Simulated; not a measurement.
Am82+, configuration [Ne] 3s2 3p1.

All-electron calculation, non-relativistic Kohn-Sham, TPSS, spin-polarised, spherical densities, point nucleus; open shells are filled with parallel spins first (spin-orbit coupling, left out, can overturn this in heavy ions); meta-GGA in the generalised Kohn-Sham scheme; relativity is left out, which matters for an element this heavy. Program: a radial shooting solver on a logarithmic mesh with Libxc functionals.

Energy parts (hartree):
total: -18475.5183
kinetic: 18474.9575
electron-nucleus: -38003.3379
Hartree: 1230.1597
exchange-correlation: -177.2975

Orbitals (lengths in bohr, moments of r in powers of bohr):
| orbital | occ. | eigenvalue (hartree) | <1/r> | <r^4> |
|---|---|---|---|---|
| 1s up | 1 | -4238.651 | 94.49 | 2.869e-07 |
| 1s down | 1 | -4238.465 | 94.49 | 2.869e-07 |
| 2s up | 1 | -964.3501 | 22.75 | 0.00004182 |
| 2s down | 1 | -964.2187 | 22.75 | 0.00004176 |
| 2p up | 3 | -946.3920 | 22.72 | 0.00002568 |
| 2p down | 3 | -946.1941 | 22.72 | 0.00002566 |
| 3s up | 1 | -408.7444 | 9.757 | 0.0009949 |
| 3s down | 1 | -407.9400 | 9.748 | 0.0009979 |
| 3p up | 1 | -401.9876 | 9.710 | 0.0008250 |
| 3p down | 0 | -401.1783 | 9.707 | 0.0008272 |
| 3d up | 0 | -392.0960 | 9.600 | 0.0004729 |
| 3d down | 0 | -391.4779 | 9.607 | 0.0004725 |
| 4s up | 0 | -224.2598 | 5.383 | 0.009917 |
| 4s down | 0 | -224.0088 | 5.382 | 0.009943 |

The highest occupied level is 3p up at -10938.6 eV. For comparison, the ionisation energy in NIST's Atomic Spectra Database is 12600 eV (theoretical). In exact Kohn-Sham theory the highest level is minus the ionisation energy; the functional's error, spin-orbit coupling or QED terms that a run lacks, the filling of open shells and the uncertainty of a tabulated value can all part the two. The electron density at the nucleus is 6.197e+05 e/bohr^3. The spin density at the nucleus is 8.54 e/bohr^3 (1s -7.21, 2s -1.90, 3s 17.65). Summed over all electrons, <r^2> = 0.1090 bohr^2, which gives a Langevin (diamagnetic) susceptibility term of -0.0863 x 10^-6 cm^3/mol.

The run behind this took 0.09 s of wall time on one thread (processor not recorded).
